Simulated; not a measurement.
`C=C=[CH][ZnH]` + CH₃NH₂ → `N[CH2][ZnH]` + `C=C=C`  (formal exchange of groups at a Zn–C bond)

Computed with an electronic-structure code on PBE0-D4/def2-TZVP structures; ΔE is electronic, products minus reactants. CCSD(T)/CBS adds triple-zeta CCSD(T) − MP2 to the extrapolated MP2 energy (def2 sets, frozen cores). This one scheme is used for every species. DFT in def2-TZVPP. Scalar relativity is left out up to krypton. Each species was taken in one conformer, which may not be the lowest.

**Question.** Is it downhill or uphill in electronic energy at CCSD(T)/CBS, and by how much? (An estimate is asked.)

**Answer.** The program gave: Uphill: ΔE = +48.2 kJ/mol.

**Question.** What do these levels give: LDA (SPW92), ωB97M-V, PBE, revPBE, BHLYP, HF/def2-SVP? (Best estimate.)

**Answer.** The calculation gave: LDA (SPW92) 45.6, ωB97M-V 47.5, PBE 46.8, revPBE 47.3, BHLYP 51.8, HF/def2-SVP 57.7 kJ/mol.

**Question.** What do rigid-rotor, harmonic-oscillator terms from PBE0-D4/def2-TZVP frequencies (298.15 K, 1 bar) make of the CCSD(T)/CBS value? (Best estimate.)

**Answer.** The calculation gave: ΔZPE = -2.5 kJ/mol, ΔH = +45.4 kJ/mol, ΔS = -13 J/(mol·K), ΔG = +49.4 kJ/mol.

Largest T1 diagnostic among the species: 0.015.

From PBE to PBE0 (25 % exact exchange), in def2-TZVPP and without D4, ΔE moves by +3.3 kJ/mol. Leaving LDA and LC-ωPBE aside and taking each functional with its dispersion term where it has one, the values, not all of them listed here, spread over 8.8 kJ/mol, from BLYP-D4 to PBE-QIDH.

Wall-clock times of runs on species here (7 to 8 atoms): CCSD(T)/def2-SVP single point (2 runs), 0.5 to 0.6 s each; LC-wPBE/def2-TZVPP single point (3 runs), 0.8 to 3 s each; CCSD(T)/def2-TZVPP single point (2 runs), 6.5 to 7 s each; PBE0-D4/def2-TZVP vibrational analysis (4 runs), 21 s to 2.4 min each. They ran on 2 to 4 threads of various AMD EPYC and Arm Neoverse processors (where recorded). Some hosts were shared with other jobs. The program was a development build.
